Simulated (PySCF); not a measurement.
Estimate the missing entries of this data sheet.

Species: C₃H₈OSSi₂.
SMILES: `C#C[Si@@H](O[SiH3])SC`

Conformer (atom-mapped SMILES and torsion angles): `[CH:1]#[C:2][Si@@H:3]([O:4][SiH3:5])[S:6][CH3:7]`: C2–Si3–O4–Si5 81°, C2–Si3–S6–C7 57°.

```json
{"property": "point group of the GFN2-xTB geometry", "level": "GFN2-xTB", "value": "?"}
{"property": "rotational constants A, B, C of the GFN2-xTB geometry", "level": "GFN2-xTB", "value": "1.904, 0.967, 0.708 GHz"}
{"property": "dipole moment", "level": "PBE0/def2-SVPD", "value": "?"}
{"property": "HOMO energy", "level": "PBE0/def2-SVPD", "value": "?"}
{"property": "LUMO energy", "level": "PBE0/def2-SVPD", "value": "-0.73 eV"}
{"property": "lowest singlet excitation", "level": "TDDFT PBE0/def2-SVPD", "value": "4.90 eV (253 nm, f = 0.003)"}
{"property": "strongest line among the 8 lowest singlet transitions", "level": "TDDFT PBE0/def2-SVPD", "value": "?"}
{"property": "lowest triplet excitation (Tamm–Dancoff)", "level": "TDA PBE0/def2-SVPD", "value": "4.67 eV"}
{"property": "static isotropic polarisability", "level": "PBE0/def2-SVPD", "value": "?"}
{"property": "electronic spatial extent ⟨r²⟩ about the centre of nuclear charge", "level": "PBE0/def2-SVPD", "value": "?"}
```

The electronic properties come from PySCF, for the isolated species, density fitting.

**Question.** Give the point group of the GFN2-xTB geometry.

**Answer.** C1.

**Question.** What is the static isotropic polarisability?

**Answer.** 107.4 au.

**Question.** Give the electronic spatial extent ⟨r²⟩ about the centre of nuclear charge.

**Answer.** 1647 bohr².

**Question.** What is the HOMO energy?

**Answer.** -6.91 eV.

**Question.** What is the dipole moment?

**Answer.** 1.49 D.

**Question.** Give the strongest line among the 8 lowest singlet transitions.

**Answer.** S2 at 5.54 eV (224 nm, f = 0.018).

The polarisability is 15.91 Å³ as a volume (1 au = 0.148185 Å³), or 1.38 au for each of the 78 electrons. The 8 singlets span 4.90 to 6.67 eV, and their oscillator strengths add up to 0.05. The principal polarisabilities are 89.2, 113.9 and 119.2 au; their mean is the isotropic value.

For the TDDFT job (PBE0/def2-SVPD), on an Arm Neoverse V2 with one thread (shared host), this took 41 s.

One conformer stands for the species.
